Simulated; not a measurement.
The numbers below are computed, except where a source is named.
Trend from Hf+ to Rn+: ionisation energy by Delta-SCF between NIST ground configurations, and size. Code: a radial shooting solver on a logarithmic mesh with Libxc functionals. Model: Dirac Kohn-Sham, BLYP, spin-unpolarised, spherical densities, finite nucleus; open shells fill j = l - 1/2 first; Fermi nuclear charge, rms radius of each element as measured or else 0.836 A^(1/3) + 0.57 fm.

| species | configuration | IE (eV) | NIST (eV) | kind | -e(HOMO) (eV) | outermost | <r> outermost (bohr) | r at 0.001 e/bohr^3 (bohr) |
|---|---|---|---|---|---|---|---|---|
| Hf+ | [Xe] 4f14 5d1 6s2 | 15.453 | 14.61 | theory | 10.830 (5d3/2) | 6s1/2 | 3.12 | 4.58 |
| Ta+ | [Xe] 4f14 5d3 6s1 | 14.943 | 16.2 | semi-emp. | 10.571 (5d3/2) | 6s1/2 | 3.09 | 4.38 |
| W+ | [Xe] 4f14 5d4 6s1 | 15.614 | 16.4 | semi-emp. | 11.806 (5d3/2) | 6s1/2 | 2.98 | 4.32 |
| Re+ | [Xe] 4f14 5d5 6s1 | 16.281 | 16.6 | semi-emp. | 12.233 (5d5/2) | 6s1/2 | 2.89 | 4.25 |
| Os+ | [Xe] 4f14 5d6 6s1 | 16.899 | 17 | semi-emp. | 13.066 (6s1/2) | 6s1/2 | 2.80 | 4.18 |
| Ir+ | [Xe] 4f14 5d7 6s1 | 17.480 | 17.0 | semi-emp. | 13.522 (6s1/2) | 6s1/2 | 2.72 | 4.11 |
| Pt+ | [Xe] 4f14 5d9 | 19.242 | 18.6 | exp. | 13.655 (5d5/2) | 5d5/2 | 1.69 | 3.88 |
| Au+ | [Xe] 4f14 5d10 | 20.453 | 20.20 | exp. | 14.651 (5d5/2) | 5d5/2 | 1.61 | 3.81 |
| Hg+ | [Xe] 4f14 5d10 6s1 | 19.070 | 18.757 | exp. | 14.757 (6s1/2) | 6s1/2 | 2.52 | 3.91 |
| Tl+ | [Hg] | 20.806 | 20.428 | exp. | 16.293 (6s1/2) | 6s1/2 | 2.40 | 3.97 |
| Pb+ | [Hg] 6p1 | 14.864 | 15.032 | exp. | 10.930 (6p1/2) | 6p1/2 | 2.80 | 4.16 |
| Bi+ | [Hg] 6p2 | 16.625 | 16.703 | exp. | 12.482 (6p1/2) | 6p1/2 | 2.61 | 4.23 |
| Po+ | [Hg] 6p3 | 15.668 | 19 | semi-emp. | 11.735 (6p3/2) | 6p3/2 | 2.76 | 4.31 |
| At+ | [Hg] 6p4 | 17.297 | 17.88 | semi-emp. | 13.167 (6p3/2) | 6p3/2 | 2.59 | 4.31 |
| Rn+ | [Hg] 6p5 | 18.905 | 19.0 | theory | 14.582 (6p3/2) | 6p3/2 | 2.45 | 4.28 |

Reference values: NIST Atomic Spectra Database (exp. = measured, semi-emp. = semi-empirical, theory = theoretical value adopted there). Spin polarisation and multiplet splitting are left out, so open shells lie too high by an amount that depends on their filling.

Beside tabulated values, note that spin-unpolarised runs miss the spin-polarisation part of the exchange energy of open shells.

Timing: 30 timed runs behind this took 0.19 to 0.23 s of wall time each (median 0.21 s), on one thread (processor not recorded).
